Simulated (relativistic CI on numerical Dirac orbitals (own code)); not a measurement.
## What each ingredient does to the levels of Lr⁹⁸⁺

Base calculation: Dirac-Coulomb-Breit CI, KLI orbitals optimised for each configuration, model QED, unscaled Slater integrals.

CI space (outside the closed core 1s2): 2s²2p, 2s2p², 2p³, 2s²3s, 2s²3p, 2s²3d, 2p²3s, 2p²3p, 2p²3d, 2s2p3s, 2s2p3p, 2s2p3d, 2s²4s, 2s²4p, 2s²4d, 2s²4f. Levels of other configurations are missing.

The lowest level and the first level of each name with at least 55 % of one term (blank where a level has no safe partner in the second run):

| Level | Base (eV) | Shift (eV) |
| --- | --- | --- |
| 2s²2p ²P°1/2 | 0.0 | 0.0 |
| 2s²2p ²P°3/2 | 7251.8 | +0.3 |
| 2s2p² ⁴P3/2 | 7598.5 | +0.5 |
| 2s2p² ²D5/2 | 7638.8 | +0.5 |
| 2s2p² ²D3/2 | 7768.9 | +0.5 |
| 2s2p² ²P1/2 | 7772.2 | +0.5 |
| 2s2p² ⁴P5/2 | 14874.3 | +0.5 |
| 2s2p² ²S1/2 | 15054.3 | +0.5 |
| 2s2p² ²P3/2 | 15055.8 | +0.5 |
| 2p³ ⁴S°3/2 | 15437.3 | +1.1 |
| 2p³ ²D°5/2 | 15453.6 | +1.1 |
| 2p³ ²P°1/2 | 15555.4 | +1.1 |
| 2s²3s ²S1/2 | 24329.8 | -1.6 |
| 2s²3p ²P°1/2 | 24482.1 | -1.1 |

At this charge energies of transitions that change n are usually good to better than 1 %, and those within a shell (Δn = 0) to a few per cent.

Q: One thing was changed in a second run, which moved the levels as shown. Which?
A. one mean potential for all configurations
B. only the first 3 configurations
C. QED terms removed
D. configuration mixing switched off
E. Breit term removed
F. valence Slater integrals scaled by 0.9

A: A. One mean potential for all configurations. One potential for all configurations removes the relaxation of the orbitals, which moves whole configurations and changes the integrals a little.

LS names give the leading component of a level, which can be under half, so a name can repeat, a term be missing and a line seem to break the LS rules.

Of two timed runs behind this, the shorter took 0.34 s of wall time and the longer 0.44 s, on one thread (processor not recorded).
